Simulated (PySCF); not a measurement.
isopropylamine (C3H9N), SMILES CC(C)N. Atoms are numbered in the order given.

```xyz
13

C      0.0948    -0.6990    -1.2630
C     -0.3599     0.0306     0.0000
C      0.0948    -0.6990     1.2630
N      0.2078     1.3800     0.0000
H     -0.3084    -1.7232    -1.2979
H      1.1949    -0.7495    -1.2963
H     -0.2470    -0.1733    -2.1703
H     -1.4739     0.0362     0.0000
H     -0.2470    -0.1733     2.1703
H      1.1949    -0.7495     1.2963
H     -0.3084    -1.7232     1.2979
H     -0.1185     1.8998     0.8157
H     -0.1185     1.8998    -0.8157
```

Geometry: B3LYP-D3(BJ)/def2-SVP. One conformer was computed; it need not be the lowest.

Method: PySCF with HF/def2-TZVP.

Atomic charges (e):

| atom | meta-Löwdin | IAO |
|---|---|---|
| C1 | -0.28 | -0.36 |
| C2 | 0.10 | … |
| C3 | -0.28 | -0.36 |
| N4 | -0.53 | … |
| H5 | 0.09 | … |
| H6 | 0.09 | … |
| H7 | 0.08 | … |
| H8 | 0.05 | 0.08 |
| H9 | 0.08 | … |
| H10 | 0.09 | … |
| H11 | 0.09 | … |
| H12 | 0.20 | 0.24 |
| H13 | 0.20 | 0.24 |

Problem. Fill in the missing entries. (An estimate is asked for; the answer gives what the named calculation found.)

Solution. 
- C2, IAO: 0.07
- N4, IAO: -0.60
- H5, IAO: 0.11
- H6, IAO: 0.12
- H7, IAO: 0.11
- H9, IAO: 0.11
- H10, IAO: 0.12
- H11, IAO: 0.11

Computed Mayer and Wiberg (Löwdin basis) orders of the bonds:
```
bond    Mayer  Wiberg
------  -----  ------
C1–C2    0.96    1.23
C2–C3    0.96    1.23
C2–N4    0.94    1.38
C1–H5    0.99    0.91
C1–H6    0.99    0.91
C1–H7    0.99    0.91
C2–H8    0.99    0.83
C3–H9    0.99    0.91
C3–H10   0.99    0.91
C3–H11   0.99    0.91
N4–H12   0.94    0.96
N4–H13   0.94    0.96
```
